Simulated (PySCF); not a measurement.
Al(SiH3)3 (AlH₉Si₃), SMILES [SiH3][Al]([SiH3])[SiH3]. Heavy atoms are numbered as in [Al:1]([SiH3:2])([SiH3:6])[SiH3:10]. Hydrogens are named by the atom that carries them.

Geometry: PBE-D3(BJ)/def2-SVP. The structure was generated by enumeration; whether it is a known compound was not checked.

All values below come from M06-2X/def2-TZVP (PySCF).

Atomic charges (e), one atom of each kind:

| atom | IAO | Mulliken | Löwdin | meta-Löwdin |
|---|---|---|---|---|
| Al1 | 0.33 | … | 0.01 | 0.27 |
| Si2 (SiH3) | 0.19 | … | 0.07 | 0.13 |
| H on Si2 | -0.10 | … | -0.02 | -0.07 |

Question: What belongs in the gaps? (The exact figures need the calculation; the answer reports its results.)

Answer: 
- Al1, Mulliken: 0.38
- Si2 (SiH3), Mulliken: -0.08
- H on Si2, Mulliken: -0.02
